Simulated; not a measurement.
The numbers below are computed, except where a source is named.
Effect of the nuclear size on the fermium ion Fm2+, [Rn] 5f12. Code: a radial shooting solver on a logarithmic mesh with Libxc functionals. Model: Dirac Kohn-Sham, BLYP, spin-unpolarised, spherical densities, finite nucleus; open shells fill j = l - 1/2 first; Fermi nuclear charge, rms radius 5.89 fm. The rms radius is varied about that value; shifts are against it.

rms radius (fm)  total energy shift (eV)  density at nucleus (e/bohr^3)  1s1/2 shift (meV)  2s1/2 shift (meV)  5p1/2 shift (meV)  6s1/2 shift (meV)  6p1/2 shift (meV)  5f7/2 shift (meV)  7s1/2 (empty) shift (meV)
4.8141                              -271                        1.4e+07            -102000             -18800              -34.4              -68.8              -5.77               3.94                      -8.74
5.5027                             -98.7                      1.276e+07             -37200              -6850              -12.6              -25.1              -2.11               1.43                      -3.18
5.8852                                 0                      1.218e+07              0.000              0.000              0.000              0.000              0.000              0.000                      0.000
6.1971                              82.0                      1.175e+07              30900               5690               10.5               20.8               1.76              -1.19                       2.64
6.8857                               268                      1.092e+07             101000              18600               34.3               67.8               5.74              -3.89                       8.61

Slopes of the eigenvalues against <r^2> in GHz/fm^2, as finite differences over the two radii next to the reference (eigenvalue slopes, not the field-shift constants of lines): 1s1/2 2030000, 2s1/2 373000, 5p1/2 686, 6s1/2 1360, 6p1/2 115, 5f7/2 -78.2, 7s1/2 (empty) 173.

Run times: 5 timed runs behind this took 0.3 to 0.38 s of wall time each (median 0.34 s), on one thread (processor not recorded).
